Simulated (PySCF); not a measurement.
Species: `N#CCCc1ccccc1` (3-phenylpropionitrile). The columns A, B, C and D hold Mulliken, IAO, Hirshfeld and ESP-fitted charges (e) of one PBE0/pcSseg-1 density (PySCF), in a shuffled order. Coordinates in Å (GFN2-xTB); the density's dipole moment is (0.99, -3.46, -0.80) D.

```tsv
atom	x	y	z	A	B	C	D
N1	-2.773	1.797	0.461	-0.251	-0.480	-0.230	-0.252
C2	-2.552	0.693	0.263	+0.054	+0.352	+0.086	+0.143
C3	-2.276	-0.694	-0.006	-0.184	-0.071	-0.039	-0.293
C4	-1.200	-0.846	-1.099	-0.093	-0.037	-0.057	-0.249
C5	0.113	-0.284	-0.630	-0.331	-0.036	+0.002	-0.003
C6	0.430	1.050	-0.850	+0.008	-0.131	-0.049	-0.153
C7	1.619	1.575	-0.377	-0.070	-0.169	-0.044	-0.144
C8	2.505	0.772	0.321	-0.074	-0.079	-0.049	-0.153
C9	2.199	-0.560	0.541	-0.073	-0.200	-0.049	-0.149
C10	1.008	-1.083	0.070	-0.018	-0.121	-0.054	-0.164
H11	-1.937	-1.163	0.922	+0.174	+0.086	+0.064	+0.179
H12	-3.207	-1.174	-0.322	+0.169	+0.066	+0.068	+0.177
H13	-1.530	-0.327	-2.001	+0.142	+0.055	+0.049	+0.150
H14	-1.093	-1.908	-1.329	+0.135	+0.056	+0.051	+0.149
H15	-0.261	1.681	-1.390	+0.077	+0.157	+0.048	+0.155
H16	1.854	2.614	-0.554	+0.094	+0.144	+0.054	+0.156
H17	3.432	1.183	0.692	+0.091	+0.126	+0.051	+0.154
H18	2.888	-1.192	1.081	+0.091	+0.149	+0.051	+0.153
H19	0.773	-2.125	0.244	+0.062	+0.133	+0.047	+0.143
```

Question: Which column most likely holds the ESP-fitted charges?

Answer: B. Σ q r misses the density's dipole by 0.05 D (B), 0.52 D (A), 0.78 D (D), 1.11 D (C). Charges fitted to the outside potential are the only set here that is tied to the molecule's multipoles.

Question: And the Hirshfeld charges?

Answer: C. The mean sizes are 0.060 e (C), 0.115 e (A), 0.139 e (B), 0.164 e (D), and Hirshfeld charges are commonly the smallest of these schemes.

As computed, A = Mulliken, B = ESP-fitted, C = Hirshfeld, D = IAO. Hydrogens on carbon: Mulliken +0.06 to +0.17, ESP-fitted +0.05 to +0.16, Hirshfeld +0.05 to +0.07, IAO +0.14 to +0.18 e.

The Hirshfeld scheme divides the density at each point in proportion to the densities of the neutral, spherically averaged free atoms. The IAO scheme counts the electrons in orthogonalised intrinsic atomic orbitals, a minimal basis polarised so that it spans the occupied orbitals exactly.

Isolated species at its GFN2-xTB geometry (one conformer only).

The run behind these numbers computed NMR shieldings as well. The run took 38 s wall on one thread, Arm Neoverse V1, on a shared host.

Conformer computed: `[N:1]#[C:2][CH2:3][CH2:4][c:5]1[cH:6][cH:7][cH:8][cH:9][cH:10]1`: C2–C3–C4–C5 64°, C3–C4–C5–C6 -90°.
